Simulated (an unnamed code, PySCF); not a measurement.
Energy difference R1 → P1, each structure at its B3LYP-D3(BJ)/def2-TZVP stationary point, reached from a drawn start; harmonic modes at that level show minima.
P1, C3H8Cl (SMILES CCC.[Cl]) (charge 0, multiplicity 2, Z-matrix in Å and degrees):
```
C
H 1 1.0919
H 1 1.2046 2 100.76
C 1 1.5080 2 113.02 3 -112.45
H 4 1.0898 1 111.69 2 51.70
H 4 1.0910 5 108.54 1 -122.98
H 4 1.0959 5 107.89 6 -116.46
C 1 1.5080 2 113.02 3 112.45
H 8 1.0898 1 111.69 2 -51.70
H 8 1.0910 9 108.54 1 122.98
H 8 1.0959 9 107.89 10 116.46
Cl 3 1.6796 2 145.28 1 -180.00
```
R1, C3H8Cl (SMILES CCC.[Cl]) (charge 0, multiplicity 2):
| atom | x (Å) | y (Å) | z (Å) |
|---|---|---|---|
| C | 0.7886 | 0.5930 | -0.2148 |
| C | -0.1758 | -0.5444 | 0.0340 |
| C | -1.5538 | -0.0262 | 0.4617 |
| H | 1.8076 | 0.1585 | -0.5328 |
| H | 0.5002 | 1.2428 | -1.0420 |
| H | 1.0110 | 1.1851 | 0.6737 |
| H | 0.2246 | -1.2032 | 0.8079 |
| H | -0.2754 | -1.1467 | -0.8717 |
| H | -2.2381 | -0.8580 | 0.6374 |
| H | -1.4876 | 0.5562 | 1.3829 |
| H | -1.9910 | 0.6130 | -0.3081 |
| Cl | 3.3896 | -0.5699 | -1.0282 |

P less R. No zero-point or thermal terms; open shells are unrestricted. One arrangement of each flexible species, with no search for the lowest. No counterpoise correction.

Cores are frozen in the correlated methods. CBS: X⁻³ extrapolation of the correlation energy, Hartree–Fock from the larger set.

Codes used: unnamed code (Gaussian basis) for Hartree–Fock, density functionals and correlated methods; PySCF for the D3/D4 terms. Each number belongs to the level named beside it.

Problem. Give the reaction energy at the level BLYP-D3(BJ)/def2-TZVPPD.

Solution. -151 meV

Problem. Estimate the reaction energy that MP2/CBS(aug-cc-pV(T+d)Z, aug-cc-pV(Q+d)Z) + ΔCCSD(T)/aug-cc-pV(D+d)Z returns for this input.

Solution. -98 meV

Problem. Estimate the reaction energy that r2SCAN-D4/def2-TZVPPD returns for this input.

Solution. -197 meV

The unnamed code is a quantum-chemistry and plane-wave program.
